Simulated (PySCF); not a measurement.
**Ionisation energy along the 17-electron series**

Calculated with PySCF 2.14 and a two-component X2C-1e Hamiltonian (Gaussian nucleus, no Breit or QED terms), each ion in its own even-tempered basis scaled to its charge; GMP2 freezes 1s2 and drops the highest virtual spinors. Values in eV. NIST values: (m) measured, (s) semi-empirical, (t) theoretical.

```csv
ion,configuration,GHF (spin-free),GMP2 (spin-free),GHF (screened spin-orbit),GMP2 (screened spin-orbit),NIST
Th⁷³⁺,[Ne] 3s2 3p5,9624.7,9625.9,9377.1,9378.3,9370 ± 90 (t)
Pa⁷⁴⁺,[Ne] 3s2 3p5,9887.4,9888.7,9626.8,9628.1,9620 ± 90 (t)
U⁷⁵⁺,[Ne] 3s2 3p5,10154.3,10155.7,9880.2,9881.5,9870 ± 100 (t)
```

Between Z = 90 and Z = 92 the GMP2 (screened spin-orbit) value grows as Z to the power 2.38.
